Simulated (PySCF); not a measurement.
PySCF input (HF/def2-TZVPD):

```python
from pyscf import gto, scf, dft

mol = gto.M(
    atom='''
    Ca   -0.00000000   -0.00000000   -0.58396168
    F     0.00000000    0.00000000    1.29769263
    ''',
    basis='def2-tzvpd',
    charge=1,
    spin=0,
    verbose=4,
)

mf = scf.RHF(mol).density_fit(auxbasis='def2-universal-jkfit')
mf.conv_tol = 1e-9
mf.max_cycle = 100
mf.max_memory = 1500
mf.kernel()
if not mf.converged:
    mf = mf.newton()
    mf.kernel(mf.make_rdm1())
mf.analyze()
```

End of the output:

```
Extra cycle  E= -776.103487020376  delta_E= -5.57e-12  |g|= 1.87e-06  |ddm|= 4.47e-06
converged SCF energy = -776.103487020376
**** SCF Summaries ****
Total Energy =                        -776.103487020375951
Nuclear Repulsion Energy =              50.621358800809695
One-electron Energy =                -1162.605929970071884
Two-electron Energy =                  335.881084148886146
Two-electron Coulomb Energy =          381.226015947633243
DFT Exchange-Correlation Energy =      -45.344931798747098
HOMO-LUMO gap [eV] =                    14.299079068638608
**** MO energy ****
MO #1   energy= -149.577983042299  occ= 2
MO #2   energy= -26.3568555318074  occ= 2
MO #3   energy= -17.0309884724492  occ= 2
MO #4   energy= -13.8398419142856  occ= 2
MO #5   energy= -13.8398419142855  occ= 2
MO #6   energy= -13.839795917528   occ= 2
MO #7   energy= -2.45514085875464  occ= 2
MO #8   energy= -1.67836985778903  occ= 2
MO #9   energy= -1.55943672226135  occ= 2
MO #10  energy= -1.55943672226131  occ= 2
MO #11  energy= -1.50419000655627  occ= 2
MO #12  energy= -0.733744953540252 occ= 2
MO #13  energy= -0.723125751657769 occ= 2
MO #14  energy= -0.723125751657727 occ= 2
MO #15  energy= -0.197644283785088 occ= 0
MO #16  energy= -0.127131760958146 occ= 0
MO #17  energy= -0.127131760958124 occ= 0
MO #18  energy= -0.108261156354633 occ= 0
MO #19  energy= -0.0735856509271549 occ= 0
MO #20  energy= -0.0735856509271098 occ= 0
MO #21  energy= -0.0335956836451276 occ= 0
MO #22  energy= -0.0335956836451106 occ= 0
MO #23  energy= -0.0307656718068251 occ= 0
MO #24  energy= -0.0168399593657888 occ= 0
MO #25  energy= 0.0299509932244614 occ= 0
MO #26  energy= 0.0299509932245179 occ= 0
MO #27  energy= 0.0616754226042897 occ= 0
MO #28  energy= 0.0909116779898316 occ= 0
MO #29  energy= 0.090911677989926  occ= 0
MO #30  energy= 0.129082282704898  occ= 0
MO #31  energy= 0.138630876649966  occ= 0
MO #32  energy= 0.138630876650008  occ= 0
MO #33  energy= 0.169781569569962  occ= 0
MO #34  energy= 0.16978156957008   occ= 0
MO #35  energy= 0.190630316684891  occ= 0
MO #36  energy= 0.341080444897379  occ= 0
MO #37  energy= 0.496060718318074  occ= 0
MO #38  energy= 0.496060718318112  occ= 0
MO #39  energy= 0.640768292258501  occ= 0
MO #40  energy= 0.643413358299751  occ= 0
MO #41  energy= 0.643413358299768  occ= 0
MO #42  energy= 0.793972585123313  occ= 0
MO #43  energy= 0.793972585123351  occ= 0
MO #44  energy= 0.90366411173688   occ= 0
MO #45  energy= 0.925050372533378  occ= 0
MO #46  energy= 0.925050372533385  occ= 0
MO #47  energy= 1.01033657485554   occ= 0
MO #48  energy= 1.18651975430972   occ= 0
MO #49  energy= 1.42974697502353   occ= 0
MO #50  energy= 1.42974697502359   occ= 0
MO #51  energy= 1.54884315160333   occ= 0
MO #52  energy= 1.54884315160338   occ= 0
MO #53  energy= 1.5652154732549    occ= 0
MO #54  energy= 1.88738583354265   occ= 0
MO #55  energy= 2.44755775419786   occ= 0
MO #56  energy= 2.44755775419794   occ= 0
MO #57  energy= 2.48967196465249   occ= 0
MO #58  energy= 2.48967196465257   occ= 0
MO #59  energy= 2.74905139076376   occ= 0
MO #60  energy= 3.68382338103438   occ= 0
MO #61  energy= 3.68382338103445   occ= 0
MO #62  energy= 3.85450571974325   occ= 0
MO #63  energy= 4.37886591246893   occ= 0
MO #64  energy= 7.30428445644203   occ= 0
MO #65  energy= 7.30428445644207   occ= 0
MO #66  energy= 7.31615631471665   occ= 0
MO #67  energy= 7.31615631471668   occ= 0
MO #68  energy= 7.32293706214321   occ= 0
MO #69  energy= 7.32293706214324   occ= 0
MO #70  energy= 7.40680590821496   occ= 0
MO #71  energy= 8.9816780486563    occ= 0
MO #72  energy= 8.98167804865632   occ= 0
MO #73  energy= 9.01515869532601   occ= 0
MO #74  energy= 9.01515869532612   occ= 0
MO #75  energy= 9.11824626165807   occ= 0
MO #76  energy= 58.6359221209978   occ= 0
 ** Mulliken pop on meta-lowdin orthogonal AOs  **
 ** Mulliken pop  **
pop of  0 Ca 1s           2.00000
pop of  0 Ca 2s           1.99996
pop of  0 Ca 3s           1.99940
pop of  0 Ca 4s           0.04325
pop of  0 Ca 5s           0.00053
pop of  0 Ca 6s           0.00040
pop of  0 Ca 2px          2.00000
pop of  0 Ca 2py          2.00000
pop of  0 Ca 2pz          2.00000
pop of  0 Ca 3px          1.99938
pop of  0 Ca 3py          1.99938
pop of  0 Ca 3pz          1.99620
pop of  0 Ca 4px          0.00028
pop of  0 Ca 4py          0.00028
pop of  0 Ca 4pz          0.00035
pop of  0 Ca 5px          0.00037
pop of  0 Ca 5py          0.00037
pop of  0 Ca 5pz          0.00014
pop of  0 Ca 6px          0.00005
pop of  0 Ca 6py          0.00005
pop of  0 Ca 6pz          0.00034
pop of  0 Ca 3dxy         0.00000
pop of  0 Ca 3dyz         0.01477
pop of  0 Ca 3dz^2        0.04756
pop of  0 Ca 3dxz         0.01477
pop of  0 Ca 3dx2-y2      0.00000
pop of  0 Ca 4dxy         0.00000
pop of  0 Ca 4dyz         0.00327
pop of  0 Ca 4dz^2        0.00266
pop of  0 Ca 4dxz         0.00327
pop of  0 Ca 4dx2-y2      0.00000
pop of  0 Ca 5dxy         0.00000
pop of  0 Ca 5dyz         0.00141
pop of  0 Ca 5dz^2        0.00262
pop of  0 Ca 5dxz         0.00141
pop of  0 Ca 5dx2-y2      0.00000
pop of  1 F 1s            1.99999
pop of  1 F 2s            1.96002
pop of  1 F 3s            0.00260
pop of  1 F 4s            0.00005
pop of  1 F 5s            0.00069
pop of  1 F 6s            0.00056
pop of  1 F 2px           1.96407
pop of  1 F 2py           1.96407
pop of  1 F 2pz           1.93209
pop of  1 F 3px           0.00794
pop of  1 F 3py           0.00794
pop of  1 F 3pz           0.00209
pop of  1 F 4px           0.00104
pop of  1 F 4py           0.00104
pop of  1 F 4pz           0.00458
pop of  1 F 5px           0.00091
pop of  1 F 5py           0.00091
pop of  1 F 5pz           0.00060
pop of  1 F 3dxy          0.00000
pop of  1 F 3dyz          0.00292
pop of  1 F 3dz^2         0.00259
pop of  1 F 3dxz          0.00292
pop of  1 F 3dx2-y2       0.00000
pop of  1 F 4dxy          0.00000
pop of  1 F 4dyz          0.00230
pop of  1 F 4dz^2         0.00065
pop of  1 F 4dxz          0.00230
pop of  1 F 4dx2-y2       0.00000
pop of  1 F 5dxy          0.00000
pop of  1 F 5dyz          0.00127
pop of  1 F 5dz^2         0.00005
pop of  1 F 5dxz          0.00127
pop of  1 F 5dx2-y2       0.00000
pop of  1 F 4f-3          0.00000
pop of  1 F 4f-2          0.00000
pop of  1 F 4f-1          0.00002
pop of  1 F 4f+0          0.00003
pop of  1 F 4f+1          0.00002
pop of  1 F 4f+2          0.00000
pop of  1 F 4f+3          0.00000
 ** Mulliken atomic charges  **
charge of    0Ca =      1.86752
charge of    1F =     -0.86752

WARN: System has nonzero charge 1; the dipole moment is origin-dependent.
Location of origin: [0. 0. 0.]

Dipole moment(X, Y, Z, Debye): -0.00000,  0.00000, -9.08572
```
